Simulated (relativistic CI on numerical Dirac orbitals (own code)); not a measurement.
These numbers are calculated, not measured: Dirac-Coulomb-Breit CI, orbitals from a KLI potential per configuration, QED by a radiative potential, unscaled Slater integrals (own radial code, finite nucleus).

The strongest absorption lines from the ground level of an ion, among the configurations computed and to levels below about 624 eV (vacuum wavelength in Å, gf): 24.877 (0.016), 26.091 (3), 31.335 (0.24).

Task: Which ion is it?
A. Lr LXVI
B. Cf LIX
C. Lr LXII
D. Lr LXIV

Result: D. Lr LXIV has 40 electrons and the ground level 4s2 4p6 4d4 3P_0; the strongest line goes to 4s2 4p6 4d3 4f 3D°_1. The pattern of lines fixes the number of electrons, and along that sequence the line energies rise steadily with the charge (about as its square where n changes within one kind of shell, about linearly where n is kept but much faster in heavy ions where fine structure, which grows about as Z⁴, sets the gap, and irregularly where shells cross), which fixes Z. Configurations outside the model, such as inner-shell arrays, can give stronger lines. At this charge energies of transitions that change n are usually good to better than 1 %, and those within a shell (Δn = 0) to a few per cent.

LS names give the leading component of a level, which can be under half, so a name can repeat, a term be missing and a line seem to break the LS rules.

The run behind this needed 3.1 s (wall time) on one thread of Arm Neoverse N1. The host was shared, so the time is rough.
